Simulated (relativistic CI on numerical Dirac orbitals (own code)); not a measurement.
Hyperfine structure of Th LI, mass number 229

Computed by Dirac-Coulomb-Breit CI, KLI orbitals optimised for each configuration, model QED, unscaled Slater integrals (own radial code, finite nucleus).

CI space (outside the closed core [Ar] 3d10): 4s2 4p6 4d4, 4s2 4p6 4d3 4f, 4s2 4p5 4d5, 4s 4p6 4d5, 4s 4p6 4d4 4f, 4s2 4p6 4d3 5s, 4s2 4p6 4d3 5d, 4s2 4p6 4d3 5g, 4p6 4d6, 4p5 4d7, 4s2 4p6 4d2 5s2, 4s2 4p6 4d 4f 5s2, 4s 4p6 4d2 4f 5s2, 4s2 4p6 4d 5s2 5d. Double excitations out of closed p, d and f shells are left out; levels of such configurations are missing from the list, as are those of other unlisted configurations, and high levels can miss mixing partners.

Nuclear spin I = 5/2, μ = 0.46 μN, Q = 3.11 b (tables of Stone and Pyykkö). The electronic factors are computed for point nuclear moments, without core polarisation or the Bohr-Weisskopf and QED corrections.

| Level | E (cm⁻¹) | A (MHz) | B (MHz) |
| --- | --- | --- | --- |
| 4s2 4p6 4d4 5D_1 | 376578 | -923.5 | 32500 |
| 4s2 4p6 4d4 5D_2 | 791805 | 1387 | 62200 |
| 4s2 4p6 4d4 3H_5 | 833547 | 6204 | 93700 |
| 4s2 4p6 4d4 1I_6 | 849416 | 6633 | 120000 |
| 4s2 4p6 4d4 3G_4 | 872005 | 7110 | -22900 |

Levels with J = 0, under 50 % of one LS term, or S terms without an open s electron are left out. Small factors come from cancelling terms and can be off by tens of per cent or more.

At this charge energies of transitions that change n are usually good to better than 1 %, and those within a shell (Δn = 0) to a few per cent.

(1) Give the hyperfine levels of 4s2 4p6 4d4 3H_5 relative to its centre of gravity.

Answers

(1) With K = F(F + 1) − I(I + 1) − J(J + 1), E = AK/2 + B[¾K(K + 1) − I(I + 1)J(J + 1)]/[2I(2I − 1)J(2J − 1)]: F = 5/2: -52440, F = 7/2: -59160, F = 9/2: -56550, F = 11/2: -36180, F = 13/2: 12270, F = 15/2: 101000 MHz.

LS names give the leading component of a level, which can be under half, so a name can repeat, a term be missing and a line seem to break the LS rules.

The calculation behind this took 2.3 s of wall time on one thread of Intel Xeon Platinum 8259CL (Skylake/Cascade Lake). The host was shared with other jobs.
